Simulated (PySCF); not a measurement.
# Does the structure fit the spectrum?

A compound C₇H₇FO gives the data below (simulated from a calculation) and was assigned the structure `OCc1ccc(F)cc1`.

¹³C{¹H} NMR (computed): δ 176.6 (C, d, J = 313.2 Hz), 171.3 (C, d, J = 6.2 Hz), 140.2 (CH, d, J = 7.3 Hz), 120.6 (CH), 113.8 (CH, d, J = 18.8 Hz), 103.2 (CH, d, J = 23.5 Hz), 54.7 (CH3).

¹H NMR (400 MHz, computed): δ 7.30 (td, J = 9.2, 6.1 Hz, 1H), 6.81 (dd, J = 9.3, 2.3 Hz, 1H), 6.68 (ddd, J = 9.1, 8.6, 2.1 Hz, 1H), 6.31 (dt, J = 11.6, 2.2 Hz, 1H), 3.67 (s, 3H).

No solvent, non-relativistic Hamiltonian, equivalent nuclei averaged, single conformer. PBE0-D3(BJ)/def2-SVP geometry; σ from GIAO-CAM-B3LYP/pcSseg-1; B3LYP/pcJ-1 coupling constants (spin–dipole term only in couplings to heteroatoms); PySCF.

References, each an isolated molecule treated in the same way: ¹H (σ = 31.33 ppm) and ¹³C (σ = 182.45 ppm) against TMS.

(1) Compare with the shifts computed for the proposed structure, pairing carbons in order of shift.

(2) Which isomer fits?

Answers

(1) Mapped SMILES: `[OH:1][CH2:2][c:3]1[cH:4][cH:5][c:6]([F:7])[cH:8][cH:9]1`. Each H is labelled by its parent atom.

```
atom  computed for proposal  given list  difference
  C6                  174.5       176.6        -2.1
  C3                  147.5       171.3       -23.8
  C4                  136.0       140.2        -4.2
  C9                  136.0       120.6       +15.4
  C5                  124.0       113.8       +10.2
  C8                  124.0       103.2       +20.8
  C2                   67.8        54.7       +13.1
```

The rms difference is 14.8 ppm and the largest -23.8 ppm at C3 (substituted aromatic carbon). The proposal also would give 5 carbon signals, not 7. The carbon types in order of shift don't match either: C, C, CH, CH, CH, CH, CH2 for the proposal against C, C, CH, CH, CH, CH, CH3 in the data. The proposal doesn't fit.

(2) SMILES COc1cccc(F)c1.

Carbon types of the structure: 2 × C, 4 × CH, 1 × CH3, which accounts for all hydrogens. δC 176.6: aromatic carbon bearing fluorine; σ withdrawal by the attached heteroatom moves it downfield of the ring CH carbons. δC 171.3: aromatic carbon bearing oxygen; σ withdrawal by the attached heteroatom moves it downfield of the ring CH carbons. δC 140.2, 120.6, 113.8, 103.2: aromatic CH. δC 54.7: methyl carbon bonded to O; pulled downfield by the heteroatom. The protons at 6.81 and 7.30 share a coupling of 9.3 Hz (vicinal, an ortho-type coupling). The protons at 7.30 and 6.68 share a coupling of 9.1 Hz (vicinal, an ortho-type coupling).

Other isomers checked: FCOc1ccccc1 (rms 24.5 ppm).

This is the structure that produced the data.

C–F couplings over four or more bonds (about 3 Hz to the para carbon of a fluoroarene) are left out. Common functionals overestimate the size of one-bond C–F couplings by tens of Hz; these are unscaled. Multiplet labels drop couplings under 1 Hz and merge nearly equal ones. Unscaled 3J(H,H) at this level run about 10 % above measured values. Shifts are as computed, not scaled to solution data. Of 1211 compounds with measured shifts, 218 miss one by over three times the rms of a fit or turn the order of signals round; such compounds aren't used in these exercises.

Wall times with 16 atoms in the input: CAM-B3LYP/pcSseg-1 NMR shielding (3 runs), 32 to 33 s each; B3LYP/pcJ-1 indirect spin-spin coupling, 68 s. They ran on one thread of Arm Neoverse V1 (where recorded). Each time covers all that its run computed. Some hosts were shared with other jobs, which can slow a run.
